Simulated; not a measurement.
Reactions of CH6Al2 (`[AlH2][CH2][AlH2]`).

Calculated with an electronic-structure code (gas phase, PBE0-D4/def2-TZVP geometries, no zero-point term in ΔE). CBS: MP2 limit from def2 TZ/QZ plus the TZ coupled-cluster correction, frozen cores. This one scheme is used for every species. Double bonds are as drawn, so ΔE can hold a change between cis and trans. Functionals use def2-TZVPP. For Se outer-core shells are correlated without core-valence functions, which leaves a few kJ/mol of doubt a bond. Scalar relativity is left out up to krypton. One conformer a species, not always the lowest. Close contacts that the SMILES don't draw, and that count in the energies: Al···F 1.99 Å in `[F][Al]([F])[S][AlH2]`; S···Al 2.54 Å in `[AlH2][O]CS`; S···Al 2.50 Å in `[AlH2][O]CS[SiH3]`; Al···F 2.01 Å in `FC[SiH2][NH][AlH2]`.

```json
{"reaction": "`[AlH2][CH2][AlH2]` + `N=C[SeH]` → `[AlH2]/[N]=C\\[SeH]` + `[CH3][AlH2]`", "CCSD(T)/CBS(def2) (kcal/mol)": "-17.0"}
{"reaction": "`[AlH2][CH2][AlH2]` + `CCCO` → `C[CH]([AlH2])CO` + `[CH3][AlH2]`", "CCSD(T)/CBS(def2) (kcal/mol)": "11.4"}
{"reaction": "`[AlH2][CH2][AlH2]` + disilane → `[AlH2][SiH2][SiH3]` + `[CH3][AlH2]`", "CCSD(T)/CBS(def2) (kcal/mol)": "3.5"}
{"reaction": "`[AlH2][CH2][AlH2]` + `[F][Al]([F])[SH]` → `[F][Al]([F])[S][AlH2]` + `[CH3][AlH2]`", "CCSD(T)/CBS(def2) (kcal/mol)": "?"}
{"reaction": "`[AlH2][CH2][AlH2]` + `OCS` → `[AlH2][O]CS` + `[CH3][AlH2]`", "CCSD(T)/CBS(def2) (kcal/mol)": "?"}
{"reaction": "`[AlH2][CH2][AlH2]` + `N=CS` → `[AlH2]/[N]=C\\S` + `[CH3][AlH2]`", "CCSD(T)/CBS(def2) (kcal/mol)": "-15.5"}
{"reaction": "`[AlH2][CH2][AlH2]` + `OCS[SiH3]` → `[AlH2][O]CS[SiH3]` + `[CH3][AlH2]`", "CCSD(T)/CBS(def2) (kcal/mol)": "-32.1"}
{"reaction": "`[AlH2][CH2][AlH2]` + HCl → `[AlH2][CH2]Cl` + `[AlH3]`", "CCSD(T)/CBS(def2) (kcal/mol)": "?"}
{"reaction": "`[AlH2][CH2][AlH2]` + `N[SiH2]CF` → `FC[SiH2][NH][AlH2]` + `[CH3][AlH2]`", "CCSD(T)/CBS(def2) (kcal/mol)": "-25.6"}
{"reaction": "`[AlH2][CH2][AlH2]` + `SBS` → `[AlH2][S]BS` + `[CH3][AlH2]`", "CCSD(T)/CBS(def2) (kcal/mol)": "-18.9"}
```

**Question.** Fill in the missing values. (An estimate is asked.)

**Answer.** Computed: `[AlH2][CH2][AlH2]` + `[F][Al]([F])[SH]` → `[F][Al]([F])[S][AlH2]` + `[CH3][AlH2]`: -29.3 kcal/mol; `[AlH2][CH2][AlH2]` + `OCS` → `[AlH2][O]CS` + `[CH3][AlH2]`: -33.1 kcal/mol; `[AlH2][CH2][AlH2]` + HCl → `[AlH2][CH2]Cl` + `[AlH3]`: +25.6 kcal/mol.

Largest T1 diagnostic: 0.015, for `[AlH2]/[N]=C\S`.

Wall times of runs on species here (2 to 14 atoms): PBE0-D4/def2-TZVPP single point (23 runs), 0.2 to 4.9 s each on 2 to 4 threads; PBE0-D4/def2-TZVP relaxation (23 runs), 0.65 to 57 s each on 2 to 4 threads; CCSD(T)/def2-TZVPP single point (23 runs), 0.25 s to 4.1 min each on 2 to 4 threads; PBE0-D4/def2-TZVP vibrational analysis (19 runs), 1.5 s to 3.9 min each on 2 threads. They ran on various AMD EPYC, Arm Neoverse and Intel Xeon processors (where recorded). Some hosts were shared with other jobs. The program was a development build.
